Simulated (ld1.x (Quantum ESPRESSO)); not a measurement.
**Logarithmic derivatives: titanium, ultrasoft**

| Item | Value |
| --- | --- |
| Element | titanium (Ti) |
| Generator | ld1.x (Quantum ESPRESSO) 7.5 |
| Type | ultrasoft |
| Functional | PBE |
| Relativity | scalar-relativistic |
| Frozen core | [Ne] |
| Valence charge | 12 |
| Reference configuration | 3s2 3p6 3d2 4s1.5 4p0 (charge +0.5) |
| Partial waves | 3s (bound): rcut 1.40, rcutus 1.65 bohr; 4s (bound): rcut 1.40, rcutus 1.65 bohr; 3p (bound): rcut 1.50, rcutus 2.00 bohr; 4p (bound, empty): rcut 1.50, rcutus 2.00 bohr; 3d (bound): rcut 1.75, rcutus 2.35 bohr; 3d channel at 0.95 Ry: rcut 1.75, rcutus 2.35 bohr |
| Local potential | all-electron potential smoothed inside 1.95 bohr (lloc = -2) |
| Core correction | none |
| Augmentation charge | PSQ, inside the norm-conserving radii |

The phase is arctan(r·u′/u) with u = r·R(r), unwrapped; energies in Ry, scanned from -7 to 5 Ry. A pole is an energy at which the radial function vanishes at the test radius. The pseudo phase is shifted by a multiple of π to meet the all-electron one at the reference energy, and phase errors are pseudo minus all-electron; the curves can meet again beyond the range given. Levels narrower than the energy grid can be missing from the lists of poles.

Question: For each channel, where are the poles, and over which energies does the pseudopotential scatter like the atom?

Answer:

```tsv
channel	radius (bohr)	reference energy (Ry)	poles, all-electron	poles, pseudo	unbroken range about the reference energy with phases within 0.05 rad	phase error 1 Ry above the reference energy (rad)
s	2.56	-0.54	-4.83, 2.36	-4.83, 2.36	the whole range	-0.000
p	2.56	-0.29	-3.04, 3.30	-3.04, 3.27	the whole range	-0.002
d	2.56	-0.56	-0.26, 4.67	-0.26	below 1.9	+0.001
```

Phases in the s channel:

```
E (Ry)  all-electron  pseudo
 -7.00         1.405   1.405
 -6.74         1.401   1.401
 -6.48         1.396   1.396
 -6.22         1.390   1.390
 -5.96         1.384   1.384
 -5.70         1.375   1.375
 -5.44         1.363   1.363
 -5.18         1.337   1.337
 -4.92         1.017   1.017
 -4.66        -1.722  -1.722
 -4.40        -1.758  -1.758
 -4.14        -1.776  -1.776
 -3.88        -1.789  -1.789
 -3.62        -1.803  -1.803
 -3.36        -1.817  -1.817
 -3.10        -1.833  -1.833
 -2.84        -1.852  -1.852
 -2.58        -1.873  -1.873
 -2.32        -1.900  -1.900
 -2.06        -1.933  -1.933
 -1.80        -1.975  -1.975
 -1.54        -2.033  -2.033
 -1.28        -2.114  -2.114
 -1.02        -2.239  -2.239
 -0.76        -2.443  -2.443
 -0.50        -2.797  -2.797
 -0.24        -3.328  -3.328
  0.02        -3.831  -3.831
  0.28        -4.149  -4.149
  0.54        -4.333  -4.333
  0.80        -4.448  -4.448
  1.06        -4.526  -4.526
  1.32        -4.581  -4.582
  1.58        -4.624  -4.624
  1.84        -4.659  -4.659
  2.10        -4.687  -4.688
  2.36        -4.712  -4.713
  2.62        -4.735  -4.735
  2.88        -4.756  -4.756
  3.14        -4.776  -4.777
  3.40        -4.796  -4.797
  3.66        -4.816  -4.818
  3.92        -4.838  -4.840
  4.18        -4.862  -4.865
  4.44        -4.889  -4.893
  4.70        -4.921  -4.926
  4.96        -4.961  -4.968
```

Time and hardware: the run behind this took 2.4 s on one thread (processor not recorded).
